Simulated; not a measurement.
Someone proposes this structure and relaxes it. LiO3, start arrangement: centred triangle, atoms in the order O-O-Li-O.

```xyz
4

O      0.0000     0.0000     0.0000
O      1.5370     0.0000     0.0000
Li    -0.7685     1.3311     0.0000
O     -0.7685    -1.3311     0.0000
```
Charge 0, spin multiplicity 2.

Level of theory: B3LYP (VWN5)-D3(BJ)/def2-TZVP, unrestricted.

After 7 energy evaluations the energy has fallen by 27.8 kcal/mol and the network of the start is kept, and the end is planar, 3 bonds (1 Li with 1 neighbour, 2 O with 1 neighbour, 1 O with 3 neighbours). The end point (C2v): saddle of order 2, 256i, 152i cm⁻¹. The lowest imaginary mode moves mainly Li3. The symmetry of the start probably held the run here.
Displaced along the imaginary mode, the structure relaxes by a further 19.6 kcal/mol and now the atoms rearrange to a network that is planar, 4 bonds (1 Li with 2 neighbours, 1 O with 1 neighbour, 1 O with 2 neighbours, 1 O with 3 neighbours). Newly counted as bonds: O2–Li3 (2.66 → 1.73 Å). The end point (Cs): first-order saddle, 103i cm⁻¹. The lowest imaginary mode moves mainly O1, Li3, O4.
Pushed off the saddle, the structure relaxes by a further 19.0 kcal/mol and now the atoms rearrange to a network that is planar, 5 bonds (1 Li with 3 neighbours, 2 O with 2 neighbours, 1 O with 3 neighbours). Newly counted as bonds: Li3–O4 (3.22 → 1.84 Å). The end point (C2v): minimum.

Final geometry:
Distances (Å): O1–O2 1.352, O1–Li3 2.216, O1–O4 1.352, O2–Li3 1.840, Li3–O4 1.840; angles (°): O2–O1–Li3 56.0, O2–O1–O4 111.9, Li3–O1–O4 56.0, O1–O2–Li3 86.5, O1–Li3–O2 37.5, O1–Li3–O4 37.5, O2–Li3–O4 75.1, O1–O4–Li3 86.5.

At the end point <S²> = 0.75. The multiplicity was held at 2; other spin states were not compared, and one may lie lower. Bonds are judged by distance (1.2 times the sum of covalent radii); by this measure the long O1–Li3 contact across the final four-ring counts as a bond.
